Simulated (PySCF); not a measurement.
Someone meant to run MP2/STO-3G in PySCF on CH2F2, charge +1, doublet, geometry from GFN2-xTB (a state made from the parent by changing its charge; the spin is typed, not shown lowest).

PySCF was given this input:
```python
from pyscf import gto, scf, mp

mol = gto.M(
    atom='''
F    -1.07551627   -0.28900724   -0.02479725
C    -0.00385664    0.44566374    0.05107919
F     1.08034257   -0.26870898   -0.03912469
H    -0.00338754    1.07247148    1.00968852
H    -0.01690937    1.27299208   -0.74086619
''',
    basis='sto-3g',
    charge=1,
    spin=1,
    verbose=5,
    unit='Bohr',
)

mf = scf.UHF(mol)
mf.kernel()

pt = mp.MP2(mf)
pt.kernel()
print('E(MP2) = %.10f' % pt.e_tot)
```

Output, abridged:

```
PySCF version 2.14.0

[INPUT] verbose = 5
[INPUT] max_memory = 4000
[INPUT] num. atoms = 5
[INPUT] num. electrons = 25
[INPUT] charge = 1
[INPUT] spin (= nelec alpha-beta = 2S) = 1
[INPUT] symmetry False subgroup None
[INPUT] Mole.unit = Bohr
[INPUT] Symbol           X                Y                Z      unit          X                Y                Z       unit  Magmom
[...]
[INPUT] ---------------- BASIS SET ----------------
[INPUT] l, kappa, [nprim/nctr], expnt,             c_1 c_2 ...
[INPUT] C
[...]
                                13.045096         0.53532814
                                3.5305122         0.44463454
[...]
                                0.6834831         0.39951283
                                0.2222899         0.70011547
[...]
                                0.6834831         0.60768372
                                0.2222899         0.39195739
[INPUT] H
[...]
                                0.62391373        0.53532814
                                0.1688554         0.44463454
[INPUT] F
[...]
                                30.360812         0.53532814
                                8.2168207         0.44463454
[...]
                                1.5022812         0.39951283
                                0.4885885         0.70011547
[...]
                                1.5022812         0.60768372
                                0.4885885         0.39195739

nuclear repulsion = 149.431590167811
number of shells = 11
number of NR pGTOs = 51
number of NR cGTOs = 17
basis = sto-3g
ecp = {}

******** <class 'pyscf.scf.uhf.UHF'> ********
method = UHF
initial guess = minao
damping factor = 0
level_shift factor = 0
DIIS = <class 'pyscf.scf.diis.CDIIS'>
diis_start_cycle = 1
diis_space = 8
diis_damp = 0
SCF conv_tol = 1e-09
SCF conv_tol_grad = None
SCF max_cycles = 50
direct_scf = True
direct_scf_tol = 1e-13
number electrons alpha = 13  beta = 12
Set gradient conv threshold to 3.16228e-05
E1 = -605.1347269511733  E2 = 213.53750918439783  Ecoul = 244.98166836995838  Exc = -31.44415918556055
init E= -242.165627598965
cond(S) = 236.4302137072998

  alpha mo_energy =
[-27.00321912 -26.99036206 -12.46152844  -3.45330841  -2.35258342
  -1.86568577  -1.85228862  -1.16675951  -1.12170945  -0.90187157
  -0.602312    -0.53581508  -0.11321201   1.08510777   1.45711945
   1.66182698   2.33955345]
  beta  mo_energy =
[-27.00321912 -26.99036206 -12.46152844  -3.45330841  -2.35258342
[...]
  -1.17190676  -1.05620264  -0.86097362   0.71575597   1.10015961
   1.19134818   1.91138505]
  beta  mo_energy =
[-26.91181461 -26.91162378 -12.84780877  -3.06134546  -2.6304047
  -1.97188335  -1.96743747  -1.38092304  -1.37481256  -1.19272677
  -1.11213835  -1.04535919  -0.26962535   0.7510141    1.12035857
   1.28880744   1.9678565 ]
multiplicity <S^2> = 0.75270021  2S+1 = 2.0026984
E1 = -587.6993066893854  E2 = 210.79016896734902  Ecoul = 238.29436713153095  Exc = -27.50419816418193
cycle= 6 E= -227.477547554226  delta_E= -2.44e-09  |g|= 8.42e-06  |ddm|= 0.000243
  alpha mo_energy =
[-26.9208948  -26.92083903 -12.84731694  -3.08701691  -2.65290941
  -2.05109615  -2.01376041  -1.41390007  -1.39872763  -1.31516134
  -1.1719048   -1.05619912  -0.86097411   0.71575692   1.10016032
   1.19134774   1.91138439]
  beta  mo_energy =
[-26.91181079 -26.91161996 -12.84780842  -3.0613436   -2.63040309
  -1.97188224  -1.96743773  -1.3809216   -1.37481125  -1.1927271
  -1.11213843  -1.04535772  -0.26962474   0.7510141    1.1203589
   1.28880784   1.96785623]
multiplicity <S^2> = 0.75270049  2S+1 = 2.0026987
E1 = -587.6993091257759  E2 = 210.79017140368816  Ecoul = 238.294370347106  Exc = -27.504198943417833
cycle= 7 E= -227.477547554277  delta_E= -5.14e-11  |g|= 1.05e-06  |ddm|= 2.92e-05
  alpha mo_energy =
[-26.92089504 -26.92083927 -12.84731715  -3.08701701  -2.65290953
  -2.05109624  -2.01376046  -1.41390015  -1.3987277   -1.31516134
  -1.17190475  -1.05619918  -0.86097419   0.71575687   1.10016029
   1.19134766   1.9113843 ]
  beta  mo_energy =
[-26.91181106 -26.91162024 -12.84780865  -3.06134379  -2.63040329
  -1.97188239  -1.96743777  -1.38092178  -1.37481142  -1.19272751
  -1.11213848  -1.04535792  -0.26962472   0.75101406   1.12035883
   1.2888078    1.96785627]
multiplicity <S^2> = 0.75270051  2S+1 = 2.0026987
E1 = -587.699308922311  E2 = 210.79017120022274  Ecoul = 238.29437024900523  Exc = -27.504199048782482
Extra cycle  E= -227.477547554278  delta_E= -5.68e-13  |g|= 3.63e-07  |ddm|= 2.75e-06
converged SCF energy = -227.477547554278  <S^2> = 0.75270051  2S+1 = 2.0026987

******** <class 'pyscf.mp.ump2.UMP2'> ********
nocc = (np.int64(13), np.int64(12)), nmo = (17, 17)
transform (ia|jb) incore
E(UMP2) = -227.519824142464  E_corr = -0.042276588186525
E(SCS-UMP2) = -227.520382273025  E_corr = -0.042834718747773
E_corr(same-spin) = -0.0091121389339119
E_corr(oppo-spin) = -0.0331644492526131
E(MP2) = -227.5198241425
```

Problem. Diagnose this run.

Solution. unit='Bohr' was typed over coordinates in ångström. The run ends without an error, but with the wrong result: -227.51982 Eh against -234.35752 Eh for the correct input (6.84 Eh). Signs: nuclear repulsion 149.43 Eh in place of 79.08 Eh; <S^2> 0.75 in place of 0.76; MP2 correlation energy -0.0423 Eh in place of -0.1203 Eh. Mend: drop the unit.
```diff
     spin=1,
-    unit='Bohr',
 )
```
